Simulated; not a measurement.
Program: an electronic-structure code. Geometries: PBE0-D4/def2-TZVP. ΔE: electronic, gas phase. CBS: MP2 limit from def2 TZ/QZ plus the TZ coupled-cluster correction, frozen cores. Functionals use def2-TZVPP. B3LYP here is the variant with VWN-RPA as its local correlation; programs differ in this. One conformer a species, not always the lowest.

Consider the redistribution: `CC[SiH2]P` + `C#C[SiH2][AlH][Cl]` → `P[SiH2][AlH][Cl]` + `C#C[SiH2]CC`.

```json
{"level": "r2SCAN-D4", "ΔE (kcal/mol)": "-2.4"}
{"level": "B3LYP-D4", "ΔE (kcal/mol)": "-2.1"}
{"level": "ωB97M-V", "ΔE (kcal/mol)": "-2.1"}
{"level": "PBE", "ΔE (kcal/mol)": "-2.3"}
{"level": "PBE0", "ΔE (kcal/mol)": "-2.1"}
{"level": "MP2/def2-TZVPP", "ΔE (kcal/mol)": "-2.2"}
{"level": "HF/CBS(def2)", "ΔE (kcal/mol)": "-1.9"}
{"level": "MP2/CBS(def2)", "ΔE (kcal/mol)": "-2.3"}
```

(1) What does CCSD(T)/CBS give? (Estimate.)

Largest T1 diagnostic among the species: 0.013.

## Answers

(1) Computed: -2.2 kcal/mol. The listed levels differ from it by -0.2, 0.1, 0.1, -0.1, 0.1, 0.0, 0.3, -0.1 kcal/mol.

CCSD(T)/CBS has its own doubt, a few kJ/mol and more with outer-core shells, so smaller differences from it don't rank the levels.

Wall times of runs on species here (9 to 13 atoms): PBE0-D4/def2-TZVPP single point (4 runs), 1.8 to 3.3 s each; CCSD(T)/def2-TZVPP single point (4 runs), 30 s to 3.2 min each. They ran on 2 to 4 threads of AMD EPYC 9B45 or Arm Neoverse V2 (where recorded). Some hosts were shared, so the times are rough. The program was a development build.
